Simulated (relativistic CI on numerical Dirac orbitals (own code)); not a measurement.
# Forbidden transitions in Ts59+

Calculated at this level of theory: Dirac-Coulomb-Breit CI, separate exchange-only KLI orbitals for each configuration, model QED (radiative potential, 1s self-energy scaled to tabulated hydrogen-like ionisation energies up to Z = 110 and extrapolated), unscaled Slater integrals (own radial code, finite nucleus).

CI space (outside the closed core [Ar] 3d10): 4s²4p⁶4d¹⁰4f¹², 4s²4p⁶4d⁹4f¹³, 4s²4p⁶4d¹⁰4f¹¹5s, 4s²4p⁶4d⁸4f¹⁴, 4s²4p⁶4d¹⁰4f¹⁰5s², 4s²4p⁵4d¹⁰4f¹³, 4s²4p⁶4d¹⁰4f¹¹5p, 4s²4p⁶4d¹⁰4f¹⁰5s5p, 4s²4p⁶4d⁹4f¹²5s, 4s²4p⁶4d⁹4f¹¹5s², 4s²4p⁶4d¹⁰4f¹¹5d, 4s²4p⁶4d⁸4f¹³5s, 4s²4p⁴4d¹⁰4f¹⁴, 4s²4p⁶4d¹⁰4f¹⁰5s5d, 4s²4p⁶4d¹⁰4f¹⁰5p², 4s4p⁶4d¹⁰4f¹³, 4s²4p⁶4d⁹4f¹²5p, 4s²4p⁵4d⁹4f¹⁴, 4s²4p⁶4d¹⁰4f¹¹5f, 4s²4p⁶4d¹⁰4f¹¹6s, 4s²4p⁶4d¹⁰4f¹¹5g, 4s²4p⁵4d¹⁰4f¹¹5s², 4s²4p⁶4d⁸4f¹³5d, 4s²4p⁵4d¹⁰4f¹²5s, 4s²4p⁶4d¹⁰4f¹¹6d, 4p⁶4d¹⁰4f¹⁴, 4s4p⁶4d⁹4f¹⁴, 4s²4p⁶4d¹⁰4f¹¹7s, 4s²4p⁴4d¹⁰4f¹³5s, 4s²4p⁴4d¹⁰4f¹³5p, 4s4p⁵4d¹⁰4f¹⁴, 4p⁶4d¹⁰4f¹³5s. Levels of other configurations are missing.

```csv
λ vac (Å),Lower,Upper,Type,A (s⁻¹),log gf
200.95,4s²4p⁶4d¹⁰4f¹¹5s ⁵I°7 [26],4s²4p⁶4d¹⁰4f¹¹5s ³K°7 [76],M1,2.78e+05,-4.60
203.12,4s²4p⁶4d¹⁰4f¹² ³H6 [1],4s²4p⁶4d¹⁰4f¹² ¹I6 [9],M1,2.94e+05,-4.63
208.99,4s²4p⁶4d¹⁰4f¹² ³P1 [10],4s²4p⁶4d¹⁰4f¹² ¹S0 [13],M1,2.74e+06,-4.75
215.66,4s²4p⁶4d¹⁰4f¹¹5s ³K°8 [31],4s²4p⁶4d¹⁰4f¹¹5s ³L°8 [81],M1,6.44e+05,-4.12
216.46,4s²4p⁶4d¹⁰4f¹¹5s ⁵I°8 [14],4s²4p⁶4d¹⁰4f¹¹5s ³K°8 [31],M1,7.10e+05,-4.07
219.41,4s²4p⁶4d¹⁰4f¹¹5s ³F°4 [83],4s²4p⁶4d¹⁰4f¹¹5s ³F°3 [119],M1,1.92e+06,-4.01
222.87,4s²4p⁶4d¹⁰4f¹¹5s ³K°7 [36],4s²4p⁶4d¹⁰4f¹¹5s ³L°7 [80],M1,6.15e+05,-4.16
223.45,4s²4p⁶4d¹⁰4f¹¹5s ³I°7 [15],4s²4p⁶4d¹⁰4f¹¹5s ³K°7 [36],M1,6.64e+05,-4.13
226.23,4s²4p⁶4d¹⁰4f¹¹5s ⁵G°5 [38],4s²4p⁶4d¹⁰4f¹¹5s ³F°4 [83],M1,1.71e+06,-3.93
228.33,4s²4p⁶4d¹⁰4f¹² ³F3 [7],4s²4p⁶4d¹⁰4f¹² ³F2 [12],M1,1.38e+06,-4.27
228.40,4s²4p⁶4d¹⁰4f¹¹5s ⁵I°6 [69],4s²4p⁶4d¹⁰4f¹¹5s ³I°5 [115],M1,2.09e+06,-3.74
230.40,4s²4p⁶4d¹⁰4f¹² ¹D2 [3],4s²4p⁶4d¹⁰4f¹² ³P1 [10],M1,5.63e+05,-4.87
230.98,4s²4p⁶4d¹⁰4f¹¹5s ³G°4 [40],4s²4p⁶4d¹⁰4f¹¹5s ⁵G°3 [85],M1,1.21e+06,-4.17
231.85,4s²4p⁶4d¹⁰4f¹⁰5s² ⁵I8 [242],4s²4p⁶4d¹⁰4f¹⁰5s² ³K8 [387],M1,1.43e+06,-3.71
233.33,4s²4p⁶4d¹⁰4f¹¹5s ³H°4 [29],4s²4p⁶4d¹⁰4f¹¹5s ⁵F°3 [72],M1,7.45e+05,-4.37
234.01,4s²4p⁶4d¹⁰4f¹¹5s ⁵I°5 [68],4s²4p⁶4d¹⁰4f¹¹5s ³H°4 [114],M1,2.05e+06,-3.82
235.25,4s²4p⁶4d¹⁰4f¹¹5s ³K°8 [31],4s²4p⁶4d¹⁰4f¹¹5s ³K°7 [76],M1,6.35e+05,-4.10
240.48,4s²4p⁶4d¹⁰4f¹¹5s ⁵I°7 [26],4s²4p⁶4d¹⁰4f¹¹5s ⁵I°6 [69],M1,2.50e+06,-3.55
241.30,4s²4p⁶4d¹⁰4f¹¹5s ¹I°6 [47],4s²4p⁶4d¹⁰4f¹¹5s ³H°6 [88],M1,3.90e+05,-4.35
242.22,4s²4p⁶4d¹⁰4f¹¹5s ³H°6 [18],4s²4p⁶4d¹⁰4f¹¹5s ⁵G°5 [38],M1,9.82e+05,-4.02
242.54,4s²4p⁶4d¹⁰4f¹¹5s ³K°7 [36],4s²4p⁶4d¹⁰4f¹¹5s ³K°6 [74],M1,6.70e+05,-4.11
245.08,4s²4p⁶4d¹⁰4f¹² ³H5 [5],4s²4p⁶4d¹⁰4f¹² ³H4 [11],M1,1.56e+06,-3.90
245.41,4s²4p⁶4d¹⁰4f¹¹5s ³G°3 [33],4s²4p⁶4d¹⁰4f¹¹5s ⁵F°2 [73],M1,1.12e+06,-4.30
245.64,4s²4p⁶4d¹⁰4f¹¹5s ³G°5 [16],4s²4p⁶4d¹⁰4f¹¹5s ⁵F°4 [32],M1,1.09e+06,-4.05
248.20,4s²4p⁶4d¹⁰4f¹¹5s ⁵I°6 [27],4s²4p⁶4d¹⁰4f¹¹5s ⁵I°5 [68],M1,2.41e+06,-3.61
248.73,4s²4p⁶4d¹⁰4f¹¹5s ⁵F°5 [28],4s²4p⁶4d¹⁰4f¹¹5s ³I°5 [71],M1,9.43e+05,-4.02
250.15,4s²4p⁶4d¹⁰4f¹² ³F4 [2],4s²4p⁶4d¹⁰4f¹² ³F3 [7],M1,9.86e+05,-4.19
253.93,4s²4p⁶4d¹⁰4f¹¹5s ⁵I°4 [70],4s²4p⁶4d¹⁰4f¹¹5s ³H°4 [114],M1,8.26e+05,-4.14
254.39,4s²4p⁶4d¹⁰4f¹¹5s ³H°4 [29],4s²4p⁶4d¹⁰4f¹¹5s ⁵I°4 [70],M1,1.03e+06,-4.05
254.53,4s²4p⁶4d¹⁰4f¹² ³F4 [2],4s²4p⁶4d¹⁰4f¹² ¹G4 [6],M1,6.00e+05,-4.28
255.75,4s²4p⁶4d¹⁰4f¹¹5s ³H°6 [30],4s²4p⁶4d¹⁰4f¹¹5s ³I°5 [71],M1,8.27e+05,-4.05
256.07,4s²4p⁶4d¹⁰4f¹² ¹D2 [3],4s²4p⁶4d¹⁰4f¹² ³P2 [8],M1,8.16e+05,-4.40
256.79,4s²4p⁶4d¹⁰4f¹¹5s ⁵I°8 [14],4s²4p⁶4d¹⁰4f¹¹5s ⁵I°7 [26],M1,1.64e+06,-3.61
256.89,4s²4p⁶4d¹⁰4f¹¹5s ³L°9 [49],4s²4p⁶4d¹⁰4f¹¹5s ³L°8 [81],M1,5.78e+05,-4.01
258.63,4s²4p⁶4d¹⁰4f¹² ³H6 [1],4s²4p⁶4d¹⁰4f¹² ³H5 [5],M1,1.39e+06,-3.82
259.95,4s²4p⁶4d¹⁰4f¹¹5s ³G°5 [16],4s²4p⁶4d¹⁰4f¹¹5s ⁵F°5 [28],M1,7.69e+05,-4.07
260.32,4s²4p⁶4d¹⁰4f¹² ¹G4 [6],4s²4p⁶4d¹⁰4f¹² ³H4 [11],M1,3.71e+05,-4.47
266.71,4s²4p⁶4d¹⁰4f¹¹5s ¹L°8 [52],4s²4p⁶4d¹⁰4f¹¹5s ³L°7 [80],M1,5.35e+05,-4.07
267.27,4s²4p⁶4d¹⁰4f¹¹5s ³I°7 [15],4s²4p⁶4d¹⁰4f¹¹5s ⁵I°6 [27],M1,1.59e+06,-3.66
267.32,4s²4p⁶4d¹⁰4f¹² ³P2 [8],4s²4p⁶4d¹⁰4f¹² ³F2 [12],M1,6.09e+05,-4.49
267.74,4s²4p⁶4d¹⁰4f¹¹5s ³H°6 [18],4s²4p⁶4d¹⁰4f¹¹5s ³H°6 [30],M1,3.60e+05,-4.30
268.72,4s²4p⁶4d¹⁰4f¹¹5s ³F°4 [17],4s²4p⁶4d¹⁰4f¹¹5s ³H°4 [29],M1,7.01e+05,-4.17
269.46,4s²4p⁶4d¹⁰4f¹¹5s ¹H°5 [34],4s²4p⁶4d¹⁰4f¹¹5s ⁵I°4 [70],M1,6.95e+05,-4.17
278.38,4s²4p⁶4d¹⁰4f¹¹5s ³F°4 [24],4s²4p⁶4d¹⁰4f¹¹5s ³F°3 [56],M1,8.40e+05,-4.17
306.13,4s²4p⁶4d¹⁰4f¹² ¹D2 [3],4s²4p⁶4d¹⁰4f¹² ³F3 [7],M1,1.45e+05,-4.84
```

Terms are leading LS components. Brackets give the number of a level in order of energy, since labels repeat. The list gives strong lines, with weight on those to low levels, among the lowest 400 of 9992 levels, so that lines to higher ones, which can be the strongest, are missing. Levels whose partners in the same complex of configurations lie outside the list can be far off, and so can their lines. Rates are taken at the computed energies, electric ones in the length gauge.

At this charge energies of transitions that change n are usually good to better than 1 %, and those within a shell (Δn = 0) to a few per cent.

LS names give the leading component of a level, which can be under half, so a name can repeat, a term be missing and a line seem to break the LS rules.

The calculation behind this needed 12 s of wall time on one thread (processor not recorded).
